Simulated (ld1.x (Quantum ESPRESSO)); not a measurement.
**rhenium (Re) PAW: all-electron and pseudo phase curves**

* Element: rhenium
* Generator: ld1.x (Quantum ESPRESSO) 7.5
* Type: PAW
* Functional: PBE
* Relativity: fully relativistic
* Frozen core: [Kr] 4d10 4f14
* Valence charge: 15
* Reference configuration: 5s2 5p6 5d5 6s2 6p0
* Partial waves: 5s (bound): rcut 1.45, rcutus 1.60 bohr; 6s (bound): rcut 1.45, rcutus 1.60 bohr; 5p (bound): rcut 1.60, rcutus 1.80 bohr; 6p (bound, empty): rcut 1.60, rcutus 1.80 bohr; 5d (bound): rcut 1.85, rcutus 2.15 bohr; 5d channel at 0.05 Ry: rcut 1.85, rcutus 2.15 bohr
* Local potential: all-electron potential smoothed inside 1.35 bohr (lloc = -2)
* Core correction: Bessel-smoothed model core, default radius (core density twice the valence density)
* Augmentation charge: PSQ, inside the norm-conserving radii

Open shells are filled in proportion to 2j + 1 (rel_dist='average').

The phase is arctan(r·u′/u) with u = r·R(r), unwrapped; energies in Ry, scanned from -8 to 5 Ry. A pole is an energy at which the radial function vanishes at the test radius. The pseudo phase is shifted by a multiple of π to meet the all-electron one at the reference energy, and phase errors are pseudo minus all-electron; the curves can meet again beyond the range given. Levels narrower than the energy grid can be missing from the lists of poles.

| channel | radius (bohr) | reference energy (Ry) | poles, all-electron | poles, pseudo | unbroken range about the reference energy with phases within 0.05 rad | phase error 1 Ry above the reference energy (rad) |
| --- | --- | --- | --- | --- | --- | --- |
| s | 2.34 | -0.44 | -6.20, 3.55 | -6.20, 3.22 | below 4.3 | -0.005 |
| p1/2 | 2.34 | -0.13 | -3.91 | -3.91 | the whole range | +0.003 |
| p3/2 | 2.34 | -0.09 | -3.01 | -3.01 | the whole range | +0.000 |
| d3/2 | 2.34 | -0.43 | 0.44 | 0.44 | below 3.6 | -0.000 |
| d5/2 | 2.34 | -0.37 | 0.58 | 0.58 | below 3.6 | -0.000 |

The ghost test of this file was not conclusive.

Phases in the d5/2 channel:

```
E (Ry)  all-electron  pseudo
 -8.00         1.417   1.417
 -7.76         1.414   1.414
 -7.52         1.412   1.411
 -7.28         1.409   1.409
 -7.04         1.406   1.406
 -6.80         1.403   1.403
 -6.56         1.399   1.399
 -6.32         1.396   1.396
 -6.08         1.392   1.392
 -5.84         1.388   1.388
 -5.60         1.384   1.384
 -5.36         1.379   1.379
 -5.12         1.374   1.374
 -4.88         1.369   1.369
 -4.64         1.363   1.363
 -4.40         1.356   1.356
 -4.16         1.349   1.349
 -3.92         1.341   1.341
 -3.68         1.332   1.332
 -3.44         1.322   1.321
 -3.20         1.310   1.310
 -2.96         1.296   1.296
 -2.72         1.280   1.280
 -2.48         1.260   1.260
 -2.24         1.235   1.235
 -2.00         1.203   1.202
 -1.76         1.159   1.159
 -1.52         1.096   1.096
 -1.28         0.996   0.996
 -1.04         0.816   0.816
 -0.80         0.432   0.432
 -0.56        -0.324  -0.324
 -0.32        -0.977  -0.977
 -0.08        -1.280  -1.280
  0.16        -1.432  -1.432
  0.40        -1.522  -1.522
  0.64        -1.584  -1.584
  0.88        -1.631  -1.631
  1.12        -1.669  -1.669
  1.36        -1.704  -1.704
  1.60        -1.736  -1.737
  1.84        -1.768  -1.769
  2.08        -1.803  -1.804
  2.32        -1.841  -1.843
  2.56        -1.884  -1.889
  2.80        -1.937  -1.945
  3.04        -2.005  -2.017
  3.28        -2.095  -2.117
  3.52        -2.221  -2.262
  3.76        -2.409  -2.488
  4.00        -2.694  -2.839
  4.24        -3.091  -3.301
  4.48        -3.517  -3.726
  4.72        -3.852  -4.018
  4.96        -4.076  -4.203
```

Timing: the calculation behind this took 3.5 s of wall time on one thread (processor not recorded).
